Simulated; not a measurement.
Ga III, configuration [Ar] 3d10 4s1.

Calculated with a radial shooting solver on a logarithmic mesh with Libxc functionals: scalar-relativistic Kohn-Sham, TASK exchange with Perdew-Wang LDA correlation, spin-polarised, spherical densities, finite nucleus; open shells are filled with parallel spins first; meta-GGA in the generalised Kohn-Sham scheme; Fermi nuclear charge, rms radius 3.9973 fm.

Energy parts (eV):
total: -52862.600
kinetic: 53745.397
electron-nucleus: -126846.078
Hartree: 22271.484
exchange-correlation: -2033.403

Orbitals (lengths in bohr, moments of r in powers of bohr):
| orbital | occ. | eigenvalue (eV) | <r^4> |
|---|---|---|---|
| 1s up | 1 | -10281.40 | 0.00002621 |
| 1s down | 1 | -10281.31 | 0.00002621 |
| 2s up | 1 | -1295.914 | 0.005485 |
| 2s down | 1 | -1295.997 | 0.005486 |
| 2p up | 3 | -1129.977 | 0.004041 |
| 2p down | 3 | -1130.014 | 0.004043 |
| 3s up | 1 | -173.9659 | 0.4021 |
| 3s down | 1 | -174.0295 | 0.3978 |
| 3p up | 3 | -123.1905 | 0.5348 |
| 3p down | 3 | -123.2263 | 0.5189 |
| 3d up | 5 | -40.1752 | 1.778 |
| 3d down | 5 | -39.8706 | 1.461 |
| 4s up | 1 | -27.4233 | 35.21 |

The highest occupied level is 4s up at -27.423 eV. The electron density at the nucleus is 2.854e+04 e/bohr^3 (large components only).

Empty levels of this run are not shown, since the potential may be unsettled where no density lies.

Time and hardware: the run behind this took 0.16 s (wall time) on one thread (processor not recorded).
